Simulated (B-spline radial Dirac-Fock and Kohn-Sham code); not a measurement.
Binding energies of Hs⁸⁶⁺

System: the Hs⁸⁶⁺ ion, [Ar] 3d4 (predicted ground configuration); nuclear rms radius 5.9666 fm (A = 269).

Input of the calculation (task.json; shells as n, l, electrons):

```json
{"items": [{
  "Z": 108,
  "q": 86,
  "cfg": [[1, 0, 2], [2, 0, 2], [2, 1, 6], [3, 0, 2], [3, 1, 6], [3, 2, 4]],
  "A": 269,
  "rrms": 5.9666,
  "do": ["binding"]
}]}
```

Command: `python xray_run.py task.json out`

Level of theory: Dirac-Fock ΔSCF + Breit + QED; an atomic code on a B-spline grid. No correlation. Energies are counted from the vacuum level.

All terms are in eV, carry their sign (relaxation lowers the binding energy) and add up to the binding energy; ⟨r⟩ is the mean radius of the orbital in the initial state.

```tsv
subshell	−ε (Koopmans)	relaxation	Breit	self-energy	vacuum polarisation	binding energy	⟨r⟩ (bohr)
1s	182259.7	-57.67	-854.63	-685.60	223.79	180885.6	0.011
2s	42600.2	-15.82	-116.82	-129.05	42.04	42380.6	0.043
2p1/2	41619.2	-21.24	-192.48	-25.37	9.27	41389.4	0.034
2p3/2	32680.9	-13.89	-84.30	-12.58	-0.94	32569.2	0.046
3s	16210.7	-2.28	-28.65	-32.66	10.95	16158.1	0.110
3p1/2	15792.0	-3.03	-46.32	-7.74	2.80	15737.7	0.102
3p3/2	13440.4	-1.85	-20.07	-4.43	-0.25	13413.9	0.121
3d	12671.0	-2.48	-13.89	0.37	-0.27	12654.7	0.108
```

For the deepest level, K (1s), the Breit terms make up -0.472 % of the binding energy, QED -0.255 % and orbital relaxation -0.032 %.

Going to the tabulated ground configuration of the next ion removes an electron from M4,5 (3d), computed at 12654.7 eV. NIST lists 12910 ± 240 eV as the ionisation energy of this species (theoretical), +255.29 eV from the computed value. Where a p, d or f shell is open in either ion the computed value averages over both j values and all terms, while the table refers to the lowest levels; that difference holds spin-orbit splitting (largest in heavy or highly charged ions), term energies where several electrons share open shells, and correlation, and it can reach 10 % or more.
